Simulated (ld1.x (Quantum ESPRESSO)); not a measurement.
# neptunium (Np): what ld1.x (Quantum ESPRESSO) 7.5 does with a changed input

Command:

```bash
ld1.x < Np.in > Np.out
```

Input:

```
&input
   title='Np', zed=93., rel=1, dft='BP', iswitch=3,
   config='[Rn] 5f4 6d1 7s2 7p0',
   nld=4, rlderiv=3.00, eminld=-6.0, emaxld=5.0, deld=0.02
 /
 &inputp
   pseudotype=2, tm=.false., lloc=1,
   nlcc=.true., rcore=1.05,
   file_pseudopw='Np.UPF', file_wfcaegen='ae.wfc', file_wfcncgen='nc.wfc', file_beta='beta', file_chi='chi'
 /
3
6S  1  0   2.00   0.00  2.15  2.15  0.0
6D  3  2   1.00   0.00  2.45  2.45  0.0
5F  4  3   4.00   0.00  1.30  1.30  0.0
6P  2  1   6.00   0.00  2.75  2.75  0.0
 &test
   configts(1)='5f4 6s2 6p6 6d1 7s2 7p0'
 /
```

This is an input that runs to its end, with one change: count of waves off by -1. The unchanged file is no sound one. An occupied level of the Bessel-basis test differs from the generator's by 0.02 Ry, so cutoffs and ghosts were not judged. The potential misses its own reference levels by up to 3.9 eV, so it is not fit for use. ld1.x takes every shell without a wave as core, so the model core holds the 7s electrons as well and exchange and correlation see them twice. This cancels in the reference configuration, but the file is broken for other ones, and its errors say nothing about a proper core correction.

Task: How does the run end?

Result: The program refuses the input: "ld1_setup: mismatch between lloc and l of the wavefunction chosen for local potential".

```
Program LD1 v.7.5

 %%%%%%%%%%%%%%%%%%%%%%%%%%%%%%%%%%%%%%%%%%%%%%%%%%%%%%%%%%%%%%%%%%%%%%%%%%%%%%
     Error in routine ld1_setup (3):
     mismatch between lloc and l of the wavefunction chosen for local potential
 %%%%%%%%%%%%%%%%%%%%%%%%%%%%%%%%%%%%%%%%%%%%%%%%%%%%%%%%%%%%%%%%%%%%%%%%%%%%%%

     stopping ...
```
